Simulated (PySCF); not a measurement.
# Vertical excitation energies

In(SbMe3)Cl3, C3H9Cl3InSb.
SMILES: `[CH3][Sb]([CH3])([CH3])->[In]([Cl])([Cl])[Cl]`

Method: TDDFT wB97X-D/def2-SVPD, vertical, gas phase, core orbitals frozen in the response, def2 core potentials past Kr in PySCF 2.14.0, density-fitted response routines. Geometry: PBE0-D3(BJ)/def2-SVP; no solvent, vibrations or thermal averaging. Spin–orbit coupling is left out. The geometry optimisation had not met its thresholds, so the values belong to a structure short of the stationary point.

```json
{"state": "S1", "E (eV)": "5.55", "ν̃ (cm⁻¹)": "44740", "f": "0.341", "|μ| (D)": "4.03", "main configurations (H = HOMO, L = LUMO)": "H→L (93%)"}
{"state": "S2", "E (eV)": "5.75", "ν̃ (cm⁻¹)": "46380", "f": "0.0001", "|μ| (D)": "0.05", "main configurations (H = HOMO, L = LUMO)": "H-1→L (92%)"}
{"state": "S3", "E (eV)": "5.90", "ν̃ (cm⁻¹)": "47610", "f": "0.0032", "|μ| (D)": "0.38", "main configurations (H = HOMO, L = LUMO)": "H-5→L (45%), H-3→L (44%)"}
{"state": "S4", "E (eV)": "5.92", "ν̃ (cm⁻¹)": "47770", "f": "0.015", "|μ| (D)": "0.83", "main configurations (H = HOMO, L = LUMO)": "H-2→L (76%), H-4→L (9%)"}
{"state": "S5", "E (eV)": "5.98", "ν̃ (cm⁻¹)": "48260", "f": "0.029", "|μ| (D)": "1.13", "main configurations (H = HOMO, L = LUMO)": "H-4→L (83%), H-2→L (8%)"}
{"state": "S6", "E (eV)": "6.01", "ν̃ (cm⁻¹)": "48450", "f": "0.042", "|μ| (D)": "1.36", "main configurations (H = HOMO, L = LUMO)": "H-5→L (48%), H-3→L (42%)"}
{"state": "S7", "E (eV)": "6.43", "ν̃ (cm⁻¹)": "51880", "f": "0.097", "|μ| (D)": "2.00", "main configurations (H = HOMO, L = LUMO)": "H→L+1 (86%)"}
{"state": "S8", "E (eV)": "6.49", "ν̃ (cm⁻¹)": "52320", "f": "0.102", "|μ| (D)": "2.04", "main configurations (H = HOMO, L = LUMO)": "H→L+2 (87%)"}
{"state": "S9", "E (eV)": "6.88", "ν̃ (cm⁻¹)": "55460", "f": "0.087", "|μ| (D)": "1.83", "main configurations (H = HOMO, L = LUMO)": "H-6→L (74%)"}
{"state": "S10", "E (eV)": "7.32", "ν̃ (cm⁻¹)": "59070", "f": "0.062", "|μ| (D)": "1.49", "main configurations (H = HOMO, L = LUMO)": "H-1→L+1 (32%), H-7→L (17%), H-9→L (13%)"}
```

Triplets, Tamm–Dancoff:

| state | E (eV) | λ (nm) | main configurations (H = HOMO, L = LUMO) |
| --- | --- | --- | --- |
| T1 | 4.87 | 254.4 | H→L (94%) |
| T2 | 5.44 | 227.8 | H-1→L (76%), H-2→L (14%) |
| T3 | 5.50 | 225.2 | H-2→L (74%), H-1→L (15%) |
| T4 | 5.52 | 224.8 | H-3→L (88%) |

The lowest singlet comes at 223 nm (535 kJ/mol) in the ultraviolet; it is strong; its leading configuration is HOMO→LUMO (93%). The lowest level is also the most intense of those listed (f = 0.341). Löwdin shares by element: HOMO chlorine 42%, antimony 28% (atoms not listed hold the other 30%); LUMO chlorine 48%, indium 31% (atoms not listed hold the other 21%). Of the 10 states listed, 8 reach f = 0.01 and 1 stays under 0.0005. The listed states span 1.78 eV, and the widest gap between neighbours is 0.45 eV (S9 to S10). The window holds the lowest 10 singlets.

Cost: the TDDFT wB97X-D/def2-SVPD run behind this (17 atoms in its input) took 1.9 min of wall time on one thread of AMD EPYC 7R43, with a peak memory of 1.6 GiB. The host was shared with other jobs, which can slow a run.
